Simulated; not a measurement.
Reaction (hydrogenolysis of a C–Al bond): `OB[CH2][AlH2]` + H₂ → `CBO` + `[AlH3]`

Program: an electronic-structure code. Geometries: PBE0-D4/def2-TZVP. ΔE: electronic, gas phase. CBS: MP2 limit from def2 TZ/QZ plus the TZ coupled-cluster correction, frozen cores. This one scheme is used for every species. DFT in def2-TZVPP. One conformer a species, not always the lowest.

| species | BLYP-D4 energy (Eh) |
| --- | --- |
| `OB[CH2][AlH2]` | -384.28775 |
| H₂ | -1.16977 |
| `CBO` | -141.25378 |
| `[AlH3]` | -244.20217 |

Q: Work out ΔE.

A: ΔE = (-141.25378) + (-244.20217) − (-384.28775) − (-1.16977) = 0.00157 Eh = +4.1 kJ/mol. CCSD(T)/CBS gives +3.6 kJ/mol.

Largest T1 diagnostic among the species: 0.012.

In def2-TZVPP, CCSD(T) changes the Hartree–Fock value by +28.4 kJ/mol (the triples alone add +5.5 kJ/mol) and MP2 changes it by +35.3 kJ/mol. From BLYP to BHLYP (50 % exact exchange), in def2-TZVPP and without D4, ΔE moves by −7.2 kJ/mol. At CCSD(T), def2-SVP lies −13.3 kJ/mol from the extrapolated value and def2-TZVPP −2.4 kJ/mol.

Wall times of runs on species here (2 to 10 atoms): BLYP-D4/def2-TZVPP single point (4 runs), 0.1 to 2.9 s each; PBE0-D4/def2-TZVP vibrational analysis (4 runs), 0.15 s to 2.6 min each. They ran on 2 threads of Arm Neoverse V1 (where recorded). Some hosts were shared, and the program was a development build.
